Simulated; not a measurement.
The gradient vanishes at this geometry of [PH4]+ (point group Td).

```xyz
5

P      0.0000     0.0000     0.0000
H      1.1437     0.0000     0.8089
H      0.0000     1.1437    -0.8089
H     -1.1437     0.0000     0.8089
H      0.0000    -1.1437    -0.8089
```
Charge +1, spin multiplicity 1.

**Question.** Is this stationary point a minimum or a saddle point for PBE0-D3(BJ)/def2-TZVP, restricted? Give the evidence from the Hessian.

**Answer.** Minimum. Harmonic wavenumbers (cm⁻¹): 979, 979, 979, 1128, 1128, 2508, 2559, 2559, 2559. The finite-difference Hessian keeps the D3 coordination weights fixed.
